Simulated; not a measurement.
Reactions of `C[O][GeH]([OH])[Cl]`.

Isolated molecules relaxed with PBE0-D4/def2-TZVP; ΔE leaves out vibrations. CCSD(T)/CBS adds triple-zeta CCSD(T) − MP2 to the extrapolated MP2 energy (def2 sets, frozen cores). This one scheme is used for every species, atoms too. Functionals use def2-TZVPP. B3LYP here is the variant with VWN-RPA as its local correlation; programs differ in this. No spin–orbit coupling; open shells (•) take unrestricted orbitals. Spin–orbit coupling would lower the free atoms: a little for Cl. For Ge outer-core shells are correlated without core-valence functions, so the limit isn't a true one: a few kJ/mol of doubt a bond, and 10 to 20 or more in all where bonds break to atoms. Scalar relativity is left out up to krypton. Each species was taken in one conformer, which may not be the lowest.

```csv
reaction,CCSD(T)/CBS(def2) (eV)
`C[O][GeH]([OH])[Cl]` + CH₃OH → `C[O][GeH]([OH])[O]C` + HCl,0.35
`C[O][GeH]([OH])[Cl]` → `C[O][Ge][Cl]` + H₂O,?
`C[O][GeH]([OH])[Cl]` + `[CH3]`• → `C[O][Ge]([OH])[Cl]`• + CH₄,-0.97
`C[O][GeH]([OH])[Cl]` → Cl• + `C[O][GeH][OH]`•,4.56
`C[O][GeH]([OH])[Cl]` → `C[O][Ge]([OH])[Cl]`• + H•,3.92
`C[O][GeH]([OH])[Cl]` + H₂ → `C[O][GeH2][Cl]` + H₂O,?
`C[O][GeH]([OH])[Cl]` → HCl + `C[O][Ge][OH]`,1.18
`C[O][GeH]([OH])[Cl]` + `CCl` → `[OH][GeH]([Cl])[CH2]Cl` + CH₃OH,0.61
```

Fill in the missing values. (An estimate is asked.)

The calculation gave: `C[O][GeH]([OH])[Cl]` → `C[O][Ge][Cl]` + H₂O: +0.74 eV; `C[O][GeH]([OH])[Cl]` + H₂ → `C[O][GeH2][Cl]` + H₂O: +0.34 eV.

Largest T1 diagnostic: 0.015, for `C[O][Ge][OH]`.

Wall-clock times of runs on species here (2 to 14 atoms): PBE0-D4/def2-TZVPP single point (15 runs), 0.05 to 10 s each on 2 to 4 threads, plus one NVIDIA H100 GPU for one of the runs; PBE0-D4/def2-TZVP relaxation (15 runs), 0.15 to 50 s each on 2 to 4 threads, plus one NVIDIA H100 GPU for 2 of the runs. They ran on various AMD EPYC, Arm Neoverse and Intel Xeon processors (where recorded). Some hosts and some GPUs were shared, and the program was a development build.
